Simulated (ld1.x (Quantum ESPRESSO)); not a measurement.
Logarithmic derivatives: thorium, TM

ld1.x (Quantum ESPRESSO) 7.5 input, shortened:

```
&input
   title='Th', zed=90., rel=1, dft='BP', iswitch=3,
   config='[Rn] 5f0 6d2 7s2 7p0'
 /
 &inputp
   pseudotype=2, tm=.true., lloc=0,
   nlcc=.true., new_core_ps=.true., rcore=0.80
 /
4
6P  2  1   6.00   0.00  3.05  3.05  0.0
6D  3  2   2.00   0.00  2.70  2.70  0.0
5F  4  3   0.00   0.00  1.20  1.20  0.0
6S  1  0   2.00   0.00  2.40  2.40  0.0
 &test
   configts(1)='5f0 6s2 6p6 6d2 7s2 7p0'
 /
```

Occupied shells without a wave of their own: 7s. They enter only through the test configuration that unscreens the potential, and ld1.x also counts them in the model core charge.

The phase is arctan(r·u′/u) with u = r·R(r), unwrapped; energies in Ry, scanned from -5 to 5 Ry. A pole is an energy at which the radial function vanishes at the test radius. The pseudo phase is shifted by a multiple of π to meet the all-electron one at the reference energy, and phase errors are pseudo minus all-electron; the curves can meet again beyond the range given. Levels narrower than the energy grid can be missing from the lists of poles.

Question: For each channel, where are the poles, and over which energies does the pseudopotential scatter like the atom?

Answer:

```tsv
channel	radius (bohr)	reference energy (Ry)	poles, all-electron	poles, pseudo	unbroken range about the reference energy with phases within 0.05 rad	phase error 1 Ry above the reference energy (rad)
s	3.30	-3.38	-3.35, 1.77	-3.25, 0.80	not even at the reference energy	-3.135
p	3.30	-1.72	-1.57, 3.25	-1.44, 2.57	not even at the reference energy	+0.013
d	3.30	-0.24	0.53	0.68, 4.84	not even at the reference energy	+0.036
f	3.30	-0.29	-0.19, 3.23	-0.11, 3.17	not even at the reference energy	-3.106
```

A Bessel basis up to 400 Ry misses an occupied level by 0.09 Ry, so cutoffs and ghosts were not judged. The potential misses its own reference levels by up to 2.1 eV, so it is not fit for use. ld1.x takes every shell without a wave as core, so the model core holds the 7s electrons as well and exchange and correlation see them twice. This cancels in the reference configuration, but the file is broken for other ones, and its errors say nothing about a proper core correction.

Phases in the p channel:

```csv
E (Ry),all-electron,pseudo
-5.00,1.422,1.425
-4.74,1.417,1.420
-4.48,1.411,1.415
-4.22,1.405,1.409
-3.96,1.397,1.402
-3.70,1.388,1.394
-3.44,1.378,1.385
-3.18,1.364,1.373
-2.92,1.347,1.358
-2.66,1.321,1.338
-2.40,1.279,1.308
-2.14,1.177,1.251
-1.88,0.392,1.068
-1.62,-1.517,-1.101
-1.36,-1.680,-1.627
-1.10,-1.746,-1.723
-0.84,-1.794,-1.780
-0.58,-1.843,-1.832
-0.32,-1.903,-1.893
-0.06,-1.987,-1.981
0.20,-2.124,-2.130
0.46,-2.385,-2.442
0.72,-2.937,-3.161
0.98,-3.700,-3.951
1.24,-4.153,-4.311
1.50,-4.366,-4.476
1.76,-4.482,-4.568
2.02,-4.554,-4.629
2.28,-4.604,-4.673
2.54,-4.641,-4.709
2.80,-4.671,-4.740
3.06,-4.696,-4.769
3.32,-4.718,-4.799
3.58,-4.738,-4.831
3.84,-4.757,-4.871
4.10,-4.777,-4.923
4.36,-4.798,-5.000
4.62,-4.821,-5.135
4.88,-4.848,-5.434
```

The run behind this took 2.7 s on one thread (processor not recorded).
